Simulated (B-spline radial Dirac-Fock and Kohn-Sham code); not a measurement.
Atomic oganesson: differential elastic cross section for electrons at 38.1 keV

The computed values come from a B-spline atomic structure program: relativistic (Dirac) partial waves in the static field of the Dirac-Fock atom with Furness-McCarthy exchange, without polarisation or absorption potentials.

```tsv
θ (°)	dσ/dΩ (a₀²/sr)	Sherman function
5	10.4	0.000
10	1.26	0.002
15	0.365	0.009
20	0.148	0.011
25	0.0762	-0.002
30	0.0450	-0.028
35	0.0288	-0.058
40	0.0194	-0.078
45	0.0136	-0.077
50	0.00968	-0.045
55	0.00705	0.020
60	0.00522	0.116
65	0.00393	0.231
70	0.00301	0.349
75	0.00235	0.448
80	0.00188	0.499
85	0.00154	0.476
90	0.00132	0.364
95	0.00118	0.167
100	0.00112	-0.079
105	0.00111	-0.324
110	0.00115	-0.523
115	0.00122	-0.657
120	0.00133	-0.724
125	0.00146	-0.737
130	0.00160	-0.713
135	0.00175	-0.664
140	0.00190	-0.600
145	0.00205	-0.529
150	0.00218	-0.453
155	0.00231	-0.376
160	0.00241	-0.300
165	0.00250	-0.224
170	0.00256	-0.149
175	0.00260	-0.074
```

The total elastic cross section is 2.27 a₀², the first transport cross section 0.0399 a₀² and the second, weighted with (3/2) sin²θ, 0.0717 a₀². The mean deflection is ⟨1 − cos θ⟩ = 0.0176, and 0.42 % of the collisions scatter beyond 90°.

On this grid of angles the cross section has a minimum near 105°.

Phase shifts modulo π (rad) for κ = −1 to −5: 1.245, -0.876, 1.143, 0.382, -0.168.
